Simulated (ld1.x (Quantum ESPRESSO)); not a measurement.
Pseudopotential generation for cobalt (Co): PAW, BP86, scalar-relativistic.

- Element: Co (Z = 27)
- Generator: ld1.x (Quantum ESPRESSO) 7.5
- Type: PAW
- Functional: BP86
- Relativity: scalar-relativistic
- Frozen core: [Ne] 3s2
- Valence charge: 15
- Reference configuration: 3p6 3d7 4s1 4p0 (charge +1)
- Partial waves: 4s (bound): rcut 2.50, rcutus 2.65 bohr; 4s channel at 0.25 Ry: rcut 2.50, rcutus 2.65 bohr; 3p (bound): rcut 1.70, rcutus 1.80 bohr; 4p (bound, empty): rcut 1.70, rcutus 1.80 bohr; 3d (bound): rcut 1.25, rcutus 1.75 bohr; 3d channel at 2.75 Ry: rcut 1.25, rcutus 1.75 bohr
- Local potential: all-electron potential smoothed inside 2.20 bohr (lloc = -1)
- Core correction: a·sin(br)/r model core, default radius (ld1.x builds one for every PAW set, though the input has nlcc=.false.)
- Augmentation charge: PSQ, inside the norm-conserving radii

All-electron outer shells of the reference configuration (BP86, scalar-relativistic, ld1.x):

```tsv
shell	level (eV)	outermost node (bohr)	outermost maximum (bohr)
3s	-111.35	0.31	0.66
3p	-74.60	0.28	0.68
3d	-17.13	–	0.66
4s	-12.97	0.96	2.21
4p	-7.59	1.04	2.73
```

Calculated quality:

| Quantity | Value |
| --- | --- |
| Cutoffs needed | 35 Ry and 60 Ry (the cutoffs (Ry, on a coarse ladder) from which the occupation-weighted sum of valence levels, in a spherical-Bessel basis at the reference potential, stays within 10 and 1 mRy of its value at 400 Ry) |
| Ghost test | no extra level below or beside the all-electron valence levels (s, p, d, f tested) (spherical-Bessel basis up to 400 Ry, 20 bohr box) |
| Configuration tests | test run stopped at test 3 of 7 (negative rho) |
| Lowest eigenvalue of the overlap operator | 0.38 (s channel) |
| Density cutoff estimated by the generator | 253 Ry |

Generation and tests took about 4 s on one core of a shared server CPU.
